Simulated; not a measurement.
A structure relaxed at PBE0-D4/def2-SVP, charge 0, singlet:

Cartesian coordinates in Å:
```
B 0.9908 -0.9417 -1.5626
B -0.9617 1.1063 1.8751
B 0.6000 1.0807 2.1308
B 1.6611 0.4660 1.1906
B -0.8410 -0.8703 -1.7842
B 1.4603 -0.2415 -0.1670
B 0.0031 0.3576 0.6660
B -1.4462 -0.1090 -0.4837
C 0.1581 -1.4081 -2.5929
C -1.6246 0.5600 0.7279
```

(1) Give its formula and point group.

(2) Summarise the bond lengths by kind (pairs closer than 1.2 times the sum of covalent radii, bridged metal pairs left out).

Results:

(1) B8C2. Point group Cs (tolerance 0.1 Å).

(2) 11 × B–B 1.54 to 1.91 Å; 5 × B–C 1.39 to 1.64 Å.

The restricted singlet is unstable towards broken spin symmetry in Hartree–Fock (as tested in another run); at PBE0-D4/def2-SVP this wasn't settled. The structure comes from a short search, and lower isomers may exist.

Cost: the PBE0-D4/def2-SVP relaxation behind this (10 atoms in its input) took 26 s on 4 threads of Arm Neoverse V1. The host was shared with other jobs. The program was a development build.
